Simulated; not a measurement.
Task: Coulomb parameter of the 4f shell of the holmium ion Ho3+ in the model configuration [Xe] 4f8.5 5d1.5, as a second difference U = [E(n + 0.5) + E(n - 0.5) - 2 E(n)] / (0.5)^2 with all orbitals relaxed. "Bare": the charge of the atom changes with n. "Screened": the 5d shell takes up the change at fixed total charge, which measures U(4f,4f) + U(5d,5d) - 2 U(4f,5d). Method: scalar-relativistic Kohn-Sham, PBE, spin-unpolarised, spherical densities, point nucleus; computed with a radial shooting solver on a logarithmic mesh with Libxc functionals. Estimate both.

Result: U(bare) = 20.719 eV, U(screened by 5d) = 6.177 eV, against the Slater integral F0(4f,4f) = 34.300 eV with frozen orbitals.

Cost: 5 timed runs behind this took 0.19 to 0.2 s of wall time each (median 0.19 s), on one thread (processor not recorded).
